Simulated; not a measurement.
One change: `[CH3][GeH2][O]C=S` becomes `C[SiH2][O][GeH2][CH3]`.

PBE0-D4/def2-TZVP geometries, multiplicity 1. Each molecule was computed in one conformer, which needn't be the lowest.

Scalar relativity is left out up to krypton.

| property | `[CH3][GeH2][O]C=S` |
| --- | --- |
| size of the dipole moment (ωB97M-V/def2-TZVPP) / D | 5.30 |
| size of the dipole moment (B3LYP/def2-TZVPP) / D | 5.22 |
| LUMO energy (B3LYP/def2-TZVPP) / eV | -1.42 |
| LUMO energy (PBE/def2-TZVPP) / eV | -2.15 |
| size of the dipole moment (PBE/def2-TZVPP) / D | 5.09 |
| HOMO–LUMO gap (PBE/def2-TZVPP) / eV | 2.96 |

Give the same properties after the change, and the shifts. (An estimate is asked.)

The calculation gave: 
```tsv
property	`C[SiH2][O][GeH2][CH3]`	shift
size of the dipole moment (ωB97M-V/def2-TZVPP) / D	1.95	-3.35
size of the dipole moment (B3LYP/def2-TZVPP) / D	1.93	-3.29
LUMO energy (B3LYP/def2-TZVPP) / eV	0.19	1.61
LUMO energy (PBE/def2-TZVPP) / eV	-0.48	1.67
size of the dipole moment (PBE/def2-TZVPP) / D	1.94	-3.15
HOMO–LUMO gap (PBE/def2-TZVPP) / eV	6.15	3.19
```

With PBE0 the HOMO falls by 1.73 eV and the LUMO rises by 1.62 eV, so the gap widens by about 3.35 eV. PBE moves the HOMO by -1.52 eV and ωB97M-V by -1.83 eV. Dipoles are sizes alone; their direction can turn.

B3LYP here is the variant with VWN-RPA as its local correlation; programs differ in this.

Positive LUMOs are unbound, so they and the gaps depend on the basis.

Wall-clock times of runs on species here (11 to 15 atoms): PBE0-D4/def2-TZVPP single point (2 runs), 3.3 to 6 s each on 2 to 4 threads, plus one NVIDIA H100 GPU for one of the runs; PBE0-D4/def2-TZVP relaxation (2 runs), 85 to 89 s each on 2 to 4 threads, plus one NVIDIA H100 GPU for one of the runs. They ran on AMD EPYC 7R13 or Arm Neoverse V2. The hosts and some GPUs were shared with other jobs. The program was a development build.
